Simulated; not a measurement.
```yaml
crystal:
  periodic: [false, false, false]
  atoms:
    - {symbol: Sn, position_ang: [0.633010, 0.517641, 0.619758]}
    - {symbol: H, position_ang: [0.497977, 0.552864, 2.158951]}
    - {symbol: H, position_ang: [2.063240, 0.600506, -0.537391]}
    - {symbol: C, position_ang: [-0.722607, 2.296375, -0.514684]}
    - {symbol: H, position_ang: [-0.085087, 3.065804, -0.120016]}
    - {symbol: H, position_ang: [-1.718536, 2.029498, -0.357364]}
    - {symbol: H, position_ang: [-0.464498, 2.103295, -1.466438]}
    - {symbol: O, position_ang: [-0.441214, -1.092557, -0.084900]}
    - {symbol: C, position_ang: [-0.023210, -2.624784, 0.145089]}
    - {symbol: H, position_ang: [1.388964, -2.260938, -0.417174]}
    - {symbol: H, position_ang: [-0.717722, -3.216451, -0.238368]}
    - {symbol: H, position_ang: [-0.040951, -2.401490, 1.318671]}
basis:
  gaussian: {orbitals: def2-SVPD}
hamiltonian: {xc: {name: HF}}
correlation: {active_space: {window: {electrons: 2, orbitals: 1}}}
scf: {omitted_lower_state_checks: [starts]}
```

```sh
$ dft run in.yaml --threads 4 --pin off --events-out ev --progress --plain --max-ram 3916MiB
```

Shortened log:

```
Functional definition: HF
1684 factors; integrals over basis functions are off by at most 9.2e-4 eV
mean field evaluation 1: about -10014.8104 eV, gradient 4.7e1 eV
mean field evaluation 2: about -10015.0015 eV, gradient 4.8e1 eV
mean field evaluation 4: about -10020.5617 eV, gradient 5.4e0 eV
mean field evaluation 8: about -10020.6745 eV, gradient 5.2e-1 eV
mean field -10020.67619904 eV, -368.2530580564 hartree, gradient 1.3e-6 eV, S^2 0.000000; 0 other end points of the search recorded, 0 dependent functions left out
reference -10020.67619904 eV, -368.2530580564 hartree; 25, 25 occupied and 134, 134 virtual orbitals, 1684 factors
state -10020.67619904 eV, -368.2530580564 hartree
Total energy: -10020.67619904 eV, -368.2530580564 hartree
Checks for a lower state left out: starts
```

Hardware: 4 threads of Arm Neoverse V2 on a shared host. Wall time 3.2 s.

In the def2 sets Sn takes a core potential; there is no spin–orbit coupling.
